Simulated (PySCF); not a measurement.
# Identify the compound

An unknown has the formula CH₁₀N₂OSi₂. Its calculated NMR data are:

$^{1}$H NMR (500 MHz, computed): δ 5.59 (t, 1H), 4.89 (s, 3H), 3.54 (d, 2H), 0.31 (br s, 4H).

$^{13}$C{$^{1}$H} NMR (computed): δ 59.9 (CH2).

[PySCF 2.14: GFN2-xTB geometry; PBE0/pcSseg-1 with gauge-including orbitals; averaged over atoms made equivalent by symmetry, fast rotation or ring inversion; single conformer; no solvent; relativity neglected]

Shifts are taken against calculated references (same method and geometry level): $^{1}$H (31.72 ppm), $^{13}$C (186.93 ppm) against TMS.

Which candidate is it?
A. CN([SiH3])[Si@@H](N)O
B. CO[Si@@H](N)[SiH2]N
C. CO[Si@H](N)N[SiH3]
D. CN[Si@@H](N)O[SiH3]
E. N[SiH](N)CO[SiH3]
F. CO[SiH2][SiH](N)N

## Answers

E. 

Rings plus π bonds: 0. Carbon types of the structure: 1 × CH2, leaving 8 H on heteroatoms. δC 59.9: sp3 CH2 bonded to O and Si; deshielded by the electronegative neighbour. δH 5.59: hydrogen on a silicon bonded to C, 2 N. δH 4.89: hydrogen on a silicon bonded to O. δH 3.54: hydrogen on an sp3 CH2 bonded to O and Si; its carbon carries O, which withdraws density. δH 0.31: hydrogen on a nitrogen bonded to Si; exchangeable; this is the value without hydrogen bonding to other molecules.

The others: CO[Si@@H](N)[SiH2]N would give 4 signals for carbon-bound and other non-exchanging H, not 3; CN([SiH3])[Si@@H](N)O has carbons computed at 31.6, with a different DEPT pattern; CO[SiH2][SiH](N)N has carbons computed at 54.7, with a different DEPT pattern; CO[Si@H](N)N[SiH3] has carbons computed at 50.2, with a different DEPT pattern; CN[Si@@H](N)O[SiH3] has carbons computed at 30.3, with a different DEPT pattern.

OH/NH shifts are gas-phase values; hydrogen bonding in solution moves them, usually downfield. Shifts are as computed. Against solution values, carbons near 30 ppm lie about +3 ppm off and those near 130 ppm about +5 ppm. Of 1309 compounds with measured shifts, 239 miss one by over three times the rms of a fit or turn the order of signals round; such compounds aren't used in these exercises. Multiplicities follow the n + 1 count of equivalent neighbours, as no J values were calculated; m marks all less simple cases, F and P coupling included.

Cost: 6 timed runs behind this (PBE0/pcSseg-1 NMR shielding; inputs of 16 atoms) needed 16 to 49 s of wall time each (median 21 s), on one thread of Arm Neoverse N1 or Arm Neoverse V2. The hosts were shared with other jobs, which can slow a run.
